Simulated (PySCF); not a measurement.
Someone meant to run BHANDHLYP/6-31G (PySCF) on CH₈AlNO₂Si (SMILES C[SiH2][NH][Al]([OH])[OH]), singlet, at a GFN2-xTB geometry (such geometries of metal compounds can be far from the true shape).

The PySCF input:
```python
from pyscf import gto, scf, dft

mol = gto.Mole()
mol.atom = '''
    Si   -1.424399    1.424729    0.273627
    C    -2.301129    0.260966   -0.936294
    N     0.133873    0.755213    0.627392
    Al    1.103493   -0.668011    0.080849
    O     2.572179   -0.809013    0.813305
    O     0.601290   -1.758754   -1.054710
    H    -2.194476    1.544065    1.524861
    H    -1.270682    2.762434   -0.327368
    H    -2.375661   -0.740657   -0.523195
    H    -1.757630    0.196398   -1.874210
    H    -3.306329    0.605389   -1.158558
    H     0.652518    1.296348    1.304811
    H     3.409763   -1.213063    0.984467
    H    -0.079413   -2.023128   -1.655361
'''
mol.basis = '6-31g'
mol.charge = 0
mol.spin = 0
mol.verbose = 3
mol.build()

mf = dft.RKS(mol)
mf.xc = '0.5*HF + 0.5*B88 + LYP'
mf.kernel()
```

What the program printed (banner, timings and long lists left out):

```
Traceback (most recent call last):
  File "input.py", line 28, in <module>
  File "<string>", line 2, in kernel
  File "site-packages/pyscf/scf/hf.py", line 2089, in scf
  File "site-packages/pyscf/dft/rks.py", line 556, in dump_flags
  File "site-packages/pyscf/dft/rks.py", line 371, in dump_flags
  File "site-packages/pyscf/dft/rks.py", line 403, in do_nlc
  File "site-packages/pyscf/dft/libxc.py", line 364, in is_nlc
  File "site-packages/pyscf/dft/libxc.py", line 1435, in _get_xc
  File "site-packages/pyscf/dft/libxc.py", line 1426, in _get_system_xc
  File "site-packages/pyscf/dft/libxc.py", line 1279, in __init__
  File "site-packages/pyscf/dft/libxc.py", line 686, in parse_xc
  File "site-packages/pyscf/dft/libxc.py", line 637, in parse_token
KeyError: "LibXCFunctional: name 'LYP' not found."
```

Problem. Diagnose this run.

Solution. The text has no comma between exchange and correlation. The run stops with an error: `KeyError: "LibXCFunctional: name 'LYP' not found."`. Mend: '0.5*HF + 0.5*B88, LYP'.
```diff
 mf = dft.RKS(mol)
-mf.xc = '0.5*HF + 0.5*B88 + LYP'
+mf.xc = 'bhandhlyp'
 mf.kernel()
```
The mended run converges to -779.91220 Eh.
